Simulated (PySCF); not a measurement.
Unknowns

PySCF 2.14 calculation with geometry from GFN2-xTB and GIAO PBE0/pcSseg-1 shieldings; one conformer, averaged over atoms made equivalent by symmetry, fast rotation or ring inversion, non-relativistic, isolated molecule.

Shifts are taken against calculated references (same method and geometry level): ¹H (31.72 ppm), ¹³C (186.93 ppm) against TMS. Splittings of carbon signals by F and P are missing where no couplings were computed. Where no couplings were computed, multiplicities follow the n + 1 count of equivalent neighbours, and m marks all less simple cases (inequivalent or close neighbours, rings, F or P nearby). Shifts are as computed. Against solution values, carbons near 30 ppm lie about +3 ppm off and those near 130 ppm about +5 ppm; carbons on Cl a further +6 ppm. Of 1211 compounds with measured shifts, 218 miss one by over three times the rms of a fit or turn the order of signals round; such compounds aren't used in these exercises. Carbons bonded to Cl come out too deshielded.

(1) C8H9P. ¹H NMR (500 MHz, computed): δ 6.82 (m, 2H), 6.57 (m, 2H), 3.16 (m, 1H), 2.46 (m, 1H), 0.87 (d, 3H). ¹³C{¹H} NMR (computed): δ 144.1 (CH), 135.2 (CH), 101.1 (CH), 84.8 (C), 37.7 (CH), 20.4 (CH3). What is it?

(2) C5H8P2Si. ¹H NMR (500 MHz, computed): δ 9.77 (m, 1H), 9.54 (m, 1H), 4.86 (m, 3H), 3.19 (m, 3H). ¹³C{¹H} NMR (computed): δ 188.9 (C), 172.4 (C), 170.4 (CH), 163.5 (CH), 31.7 (CH3). What is it?

(3) C7H6ClOP. ¹H NMR (600 MHz, computed): δ 9.25 (m, 1H), 8.94 (m, 1H), 8.49 (m, 1H), 2.72 (s, 3H). ¹³C{¹H} NMR (computed): δ 200.4, 183.6, 167.3, 141.0, 139.8, 136.2, 28.6. What is it?

Results:

(1) SMILES C#CP1C=CC(C)C=C1. 6 carbon signals for 8 carbons: some carbons are equivalent by symmetry or fast rotation. Carbon types of the structure: 1 × C, 6 × CH, 1 × CH3, which accounts for all hydrogens. δC 144.1, 135.2: alkene CH; the olefinic region. δC 101.1: terminal alkyne carbon; sp carbons lie upfield of alkene carbons because the cylindrical π system leaves one tensor component strongly shielded. δC 84.8: alkyne carbon; sp carbons lie upfield of alkene carbons because the cylindrical π system leaves one tensor component strongly shielded. δH 6.82, 6.57: hydrogen on an alkene CH; olefinic region.

The data come from this structure; uniqueness wasn't tested.

(2) SMILES Cc1pccpc1[SiH3]. 5 carbon signals for 5 carbons: no two carbons are equivalent. Carbon types of the structure: 2 × C, 2 × CH, 1 × CH3, leaving 3 H on heteroatoms. δC 188.9, 172.4: substituted aromatic carbon. δC 170.4, 163.5: aromatic CH. δC 31.7: methyl carbon on an aromatic ring; aliphatic region, no heteroatom directly attached. δH 9.77, 9.54: hydrogen on an aromatic CH; ring-current deshielding.

The data come from this structure; uniqueness wasn't tested.

(3) `C(C)(=O)C1=CC(Cl)=PC=C1`. 7 carbon signals for 7 carbons: no two carbons are equivalent. Carbon types of the structure: 3 × C, 3 × CH, 1 × CH3, which accounts for all hydrogens. δC 200.4: ketone carbonyl carbon; the double bond to the heteroatom, with no lone-pair donor beside it, deshields it most. δC 183.6: aromatic carbon bearing chlorine. δC 167.3, 139.8, 136.2: aromatic CH. δH 9.25, 8.94, 8.49: hydrogen on an aromatic CH.

The shifts were computed for this structure.

Run times: 3 timed runs behind this (PBE0/pcSseg-1 NMR shielding; inputs of 16 to 18 atoms) took 32 to 58 s of wall time each, on one thread of Arm Neoverse V1 (where recorded). Some hosts were shared with other jobs, which can slow a run.
